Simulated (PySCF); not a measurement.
# What settings do to a single point of [Ce(MeOH)2]3+

The sound run of [Ce(MeOH)2]3+ (singlet in the valence; each metal's 4f electrons, 1 of them, lie in its core potential, out of spins and levels) uses PySCF 2.14.0, RKS TPSS, Ce lcecp-1-SVP with ECP47, O def2-SVP, H def2-SVP, C def2-SVP; non-relativistic Hamiltonian with scalar-relativistic core potentials where named; density fitting; no spin-orbit coupling, grid (50, 194), threshold 1e-8 Eh and 55 cycles, at the relaxed geometry:

```xyz
13

Ce    1.2590    0.0000    0.0000
O     0.0244    0.4552    1.8786
H    -0.9679    0.4128    1.9195
C     0.4597    0.8762    3.3262
H     0.0549    0.0993    3.9930
H     1.5598    0.8929    3.3201
H     0.0225    1.8735    3.4870
O     0.0244   -0.4552   -1.8786
H    -0.9679   -0.4128   -1.9195
C     0.4597   -0.8762   -3.3262
H     0.0549   -0.0993   -3.9930
H     1.5598   -0.8929   -3.3201
H     0.0225   -1.8735   -3.4870
```

There Ce1 has a Mulliken charge of 2.07 e and the dipole about the centre of mass is 1.79 D. Each run below changes one thing and starts from free metal ions and neutral atoms unless it says otherwise; with 55 cycles, smearing, a level shift and second-order steps follow where DIIS fails, and their cycles count. Energy shifts count from the sound run. On f atoms grids over 110 angular points are at least (60, 302).

```
                change    outcome  cycles  energy shift (eV)  largest force component (eV/Å)  charge on Ce1 (e)  dipole about the centre of mass (D)
all coordinates × 1.05  converged      11               0.63                            1.91               2.09                                 1.62
        grid (99, 590)  converged      10            -0.0006                            0.02               2.07                                 1.79
      threshold 0.0001  converged       8             0.0000                            0.02               2.07                                 1.80
```

Task: How does the run with this change end: start from the bare core Hamiltonian, limit 80 cycles?

Result: outcome converged, cycles 13, energy shift (eV) 0.0000, largest force component (eV/Å) 0.02, charge on Ce1 (e) 2.07, dipole about the centre of mass (D) 1.79.

Forces carry noise of the integration grid, about 0.01 to 0.03 eV/Å.

No frequency check is given that shows the relaxed geometry to be a minimum. An lcecp potential fixes the number of 4f electrons, so in runs with it no electron can move into or out of that shell.

Cost: 6 timed runs behind this (inputs of 13 atoms) needed 9 s to 8.1 min of wall time each (median 22 s), on 2 threads of Arm Neoverse V2. The hosts were shared with other jobs.
